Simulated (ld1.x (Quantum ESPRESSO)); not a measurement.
Results of a calculation; reference values are marked as such.
Potentials for polonium compared

Generated with ld1.x 7.5 (TM, RRKJ, ultrasoft, PAW), atompaw 4.2 or ONCVPSP 4.0.1. The cutoff is in Ry: for ld1.x and atompaw files where the sum of valence levels is converged to 10 mRy in a Bessel basis, for ONCV files where the hardest occupied wave has 1 mHa per electron of residual kinetic energy. The error is the largest all-electron minus pseudo excitation energy over each file’s own test configurations (ionisations up to +4, promotions, holes and added fractions of an electron), all of which were solved. The labels leave out finer settings (local radius, basis sizes, second energies), which also bear on the numbers. Spin-polarised tests are not counted. The rows are a selection from randomly drawn settings: files with unsolved tests, undetermined cutoffs or missed reference levels are left out.

A true bound ghost makes a file unfit for plane-wave use even where its test errors are small: the radial tests pick states by their node count and pass the ghost by.

```tsv
potential	cutoff (Ry)	largest error (meV)	bound ghosts
TM, revPBE, fully relativistic, rc 1.40/2.35/1.80 (spd), local smoothed, core correction yes, reference 6s2 6p2	70	-185	d3/2, d5/2, s, p3/2, p1/2
TM, PBE, scalar-relativistic, rc 1.50/2.15 (sp), local s, core correction no, reference 6s1.75 6p4.25	55	+93	none
PAW, PBE, scalar-relativistic, rc 1.80/2.80/1.35 (spd), local smoothed, core correction yes, reference 5d10 6s1 6p5	80	-24	none
```

Q: Fill in the row for Po: TM, PBE, scalar-relativistic, rc 1.85/2.25 (sp), local p, core correction no, reference 6s2 6p2.

A: cutoff 30 Ry, largest error +71 meV, bound ghosts: none.

Q: Fill in the row for Po: TM, PW91, scalar-relativistic, rc 1.85/1.75/1.00 (spd), local smoothed, core correction yes, reference 5d10 6s1.5 6p4.5.

A: cutoff 140 Ry, largest error +6.1 meV, bound ghosts: none.

Q: Fill in the row for Po: TM semilocal, LDA (PZ), scalar-relativistic, rc 1.40/2.40/2.10 (spd), local p, core correction yes, reference 6s2 6p3.

A: cutoff 70 Ry, largest error -276 meV, bound ghosts: none.

Cost: 6 timed runs behind this took 1.6 to 3.6 s of wall time each (median 2 s), on one thread (processor not recorded).
